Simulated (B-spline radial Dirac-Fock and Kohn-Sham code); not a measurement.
Method: ΔSCF Dirac-Fock with Breit, self-energy and vacuum polarisation, finite nucleus, configuration average. Computed with an atomic code on a B-spline grid. Free neutral atoms.

Question: Order these X-ray lines by photon energy, lowest first.
A. Po Lβ2
B. U Lα1
C. Cf Lℓ
D. Np Lγ6
E. Md Lγ6
F. Rn Lγ6

Answer: C (13137.2 eV), A (13336.2 eV), B (13612.8 eV), F (17281.0 eV), D (21487.8 eV), E (27277.4 eV).
